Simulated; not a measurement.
The copper ion Cu+, 28 electrons, occupied as [Ne] 3s1.5 3p6 3d10 4f0.5 (fractional occupations, a model configuration). Calculated with a radial shooting solver on a logarithmic mesh with Libxc functionals: Dirac Kohn-Sham, PBE, spin-unpolarised, spherical densities, finite nucleus; open shells fill j = l - 1/2 first; Fermi nuclear charge, rms radius 3.8823 fm.

Radial electron density D(r) = 4 pi r^2 rho(r):

```
   r/bohr * D(r) (the largest magnitude, 38.7, reaches the edge; | marks zero)
   0.0083 |             *
  0.01134 |                    *
  0.01549 |                              *
  0.02116 |                                        *
  0.02891 |                                               *
   0.0395 |                                                 *
  0.05439 |                                            *
  0.07431 |                                       *
   0.1015 |                                           *
   0.1387 |                                                     *
   0.1895 |                                                      *
   0.2589 |                                      *
   0.3536 |                         *
    0.487 |                            *
   0.6653 |                              *
   0.9089 |                    *
    1.242 |        *
    1.696 |  *
    2.318 |*
    3.166 *
     4.36 *
    5.957 *
    8.138 *
    11.12 *
    15.19 *
    20.75 *
```

D(r) has 4 maxima, at r = 0.0365, 0.165, 0.600, 10.1 bohr, and minima at 0.0786, 0.380, 4.76 bohr, inside which lie 2.11, 10.92, 27.51 electrons.

The run behind this took 0.11 s of wall time on one thread (processor not recorded).
